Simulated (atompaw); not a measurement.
## Pseudopotential generation for Pa: PAW (atompaw), LDA (PW92), scalar-relativistic.

Pa (Z = 91), PAW, made with atompaw 4.2.0.5 (LDA (PW92), scalar-relativistic). Core [Xe] 4f14 5d10, reference 5f2 6s2 6p6 6d1 7s1.5 7p0 (charge +0.5). Waves: 6s (bound): rc 2.40 bohr; 7s (bound): rc 3.00 bohr; 6p (bound): rc 2.05 bohr; 7p (bound, empty): rc 3.00 bohr; 6d (bound): rc 3.00 bohr; 6d channel at 0.1 Ry: rc 3.00 bohr; 5f (bound): rc 3.00 bohr; 5f channel at 4.75 Ry: rc 3.00 bohr. Local part: troulliermartins scheme with l = 4 at 1 Ry, radius 2.75 bohr. Core correction: smooth core density matched at 2.60 bohr. Augmentation charge: besselshape compensation charge, radius 2.80 bohr; PAW radius 3.00 bohr; waves and projectors: custom polynom gramschmidtortho.

All-electron outer shells of the reference configuration (LDA (PW92), scalar-relativistic, ld1.x):

| shell | level (eV) | outermost node (bohr) | outermost maximum (bohr) |
| --- | --- | --- | --- |
| 5p | -199.75 | 0.41 | 0.71 |
| 5d | -96.02 | 0.43 | 0.82 |
| 6s | -48.79 | 0.80 | 1.39 |
| 6p | -25.41 | 0.91 | 1.65 |
| 7s | -6.78 | 1.79 | 3.45 |
| 5f | -5.36 | 0.45 | 1.11 |
| 6d | -5.16 | 1.10 | 2.46 |
| 7p | -3.25 | 2.25 | 4.72 |

What the tests gave:

```
Cutoffs needed                                           : 15 Ry and 25 Ry (the cutoffs (Ry, on a coarse ladder) from which the occupation-weighted sum of valence levels, in a spherical-Bessel basis at the reference potential, stays within 10 and 1 mRy of its value at 400 Ry)
Ghost test                                               : no extra level below or beside the all-electron valence levels (s, p, d, f tested) (spherical-Bessel basis up to 400 Ry, 20 bohr box)
Lowest eigenvalue of the overlap operator                : 0.54 (s channel)
Overlap eigenvalues printed by atompaw (projector basis) : 0.181, 0.352, 0.719, 2.3, 13.3, 17.7, 82.1, 2.1e+03
Share of each valence orbital outside the PAW sphere     : 6s 1 %, 7s 77 %, 6p 5 %, 7p 94 %, 6d 47 %, 5f 6 %
```

Generation and tests took about 22 s on one core of a shared server CPU.
